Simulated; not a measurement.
Input (wB97M-V/def2-TZVPD):

Input:
```yaml
crystal:
  periodic: [false, false, false]
  atoms:
    - {symbol: Cd, position_ang: [-0.25348114, -0.15121435, -0.20638745]}
    - {symbol: C, position_ang: [1.29567546, 0.77293611, 1.05495482]}
    - {symbol: H, position_ang: [1.75467220, -0.08341125, 1.53686241]}
    - {symbol: H, position_ang: [0.71897939, 1.41798297, 1.70885077]}
    - {symbol: H, position_ang: [1.91939039, 1.28610057, 0.33115536]}
basis:
  gaussian:
    orbitals: def2-TZVPD
hamiltonian:
  xc: {name: wB97M-V}
total_charge: 2
magnetization: {spin_polarized: true, initial_magnetization: 1}
```

Output:

```
WARN dft: RAYON_NUM_THREADS=1 ignored (pool sized by the plan → 1); use --threads N
Functional definition: wB97M-V
integrals: 0.04 GiB planned
696 factors; their error is unknown
integrals: 0.07 GiB planned
235 factors; integrals over basis functions are off by at most 8.0e-6 eV
mean field: 0.57 GiB planned
mean field evaluation 1: about -5595.4538 eV, gradient 7.9e1 eV
mean field evaluation 2: about -5563.5000 eV, gradient 1.0e2 eV
mean field evaluation 4: about -5624.3854 eV, gradient 4.5e0 eV
mean field evaluation 8: about -5624.5625 eV, gradient 6.2e-2 eV
mean field evaluation 16: about -5624.5954 eV, gradient 3.1e-4 eV
mean field -5624.59535616 eV, -206.7000668513 hartree, gradient 6.5e-5 eV, S^2 0.752290; 0 other end points of the search recorded, 0 dependent functions left out
reference -5624.59539244 eV, -206.7000681846 hartree; 14, 13 occupied and 90, 91 virtual orbitals, 696 factors
Total energy: -5624.59539244 eV, -206.7000681846 hartree
```
